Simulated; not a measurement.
Computed order of ionisation of neptunium. At each step one electron was removed from each of the four highest sub-shells of the ion before, moves of one valence electron (up to charge 6) and mostly the configuration listed by NIST too were tried, and the lowest configuration was kept. All-electron calculation, Dirac Kohn-Sham, PBE, spin-unpolarised, spherical densities, finite nucleus; Fermi nuclear charge, rms radius of each element as measured or else 0.836 A^(1/3) + 0.57 fm. Program: a radial shooting solver on a logarithmic mesh with Libxc functionals. Sub-shells are occupied by j as written (lower j first in brackets).

\begin{tabular}{lrrrrrr}
species & lowest configuration found & NIST configuration & margin to the next tried (eV) & IE (eV) & NIST IE (eV) & kind \\ \hline
Np & [Rn] 5f(5/2: 5, 7/2: 0) 7s2 & [Rn] 5f(5/2: 4, 7/2: 0) 6d(3/2: 1, 5/2: 0) 7s2 lies 0.794 eV higher & 0.794 & 6.239 & 6.266 & exp. \\
Np+ & [Rn] 5f(5/2: 5, 7/2: 0) 7s1 & [Rn] 5f(5/2: 4, 7/2: 0) 6d(3/2: 1, 5/2: 0) 7s1 lies 1.295 eV higher & 0.217 & 11.508 & 11.5 & semi-emp. \\
Np2+ & [Rn] 5f(5/2: 5, 7/2: 0) & same & 1.637 & 20.634 & 19.7 & semi-emp. \\
Np3+ & [Rn] 5f(5/2: 4, 7/2: 0) & same & 5.343 & 34.312 & 33.8 & semi-emp. \\
Np4+ & [Rn] 5f(5/2: 3, 7/2: 0) & same & 9.184 & 49.470 & 48 & theory \\
Np5+ & [Rn] 5f(5/2: 2, 7/2: 0) & same & 13.333 & 65.850 & 65 & theory \\
Np6+ & [Rn] 5f(5/2: 1, 7/2: 0) & same & 10.797 & 83.294 & 92 & theory \\
Np7+ & [Rn] & [Hg] 5f(5/2: 1, 7/2: 0) 6p(1/2: 2, 3/2: 3) lies 7.934 eV higher & 7.934 & 106.47 & 107 & theory \\
Np8+ & [Hg] 6p(1/2: 2, 3/2: 3) & differs (not computed) & 13.907 & 120.50 & 121 & theory \\
Np9+ & [Hg] 6p(1/2: 2, 3/2: 2) & differs (not computed) & 14.527 & 134.81 & 136 & theory \\
Np10+ & [Hg] 6p(1/2: 2, 3/2: 1) & differs (not computed) & 15.164 & 149.39 & 151 & theory \\
Np11+ & [Hg] 6p(1/2: 2, 3/2: 0) & same & 15.816 & 180.71 & 179 & theory \\
Np12+ & [Hg] 6p(1/2: 1, 3/2: 0) & same & 23.126 & 197.21 & 196 & theory \\
Np13+ & [Hg] & same & 23.598 & 238.04 & 233 & theory \\
\end{tabular}

Reference values: NIST Atomic Spectra Database (exp. = measured, semi-emp. = semi-empirical, theory = theoretical value adopted there). Spin polarisation and multiplet splitting are left out, so open shells lie too high by an amount that depends on their filling. Tried without a valid solution: [Rn] 5f(5/2: 6, 7/2: 0) 7s1.

Beside tabulated values, note that spin-unpolarised runs miss the spin-polarisation part of the exchange energy of open shells.

Timing: 15 timed runs behind this took 0.14 to 0.19 s of wall time each (median 0.16 s), on one thread (processor not recorded).
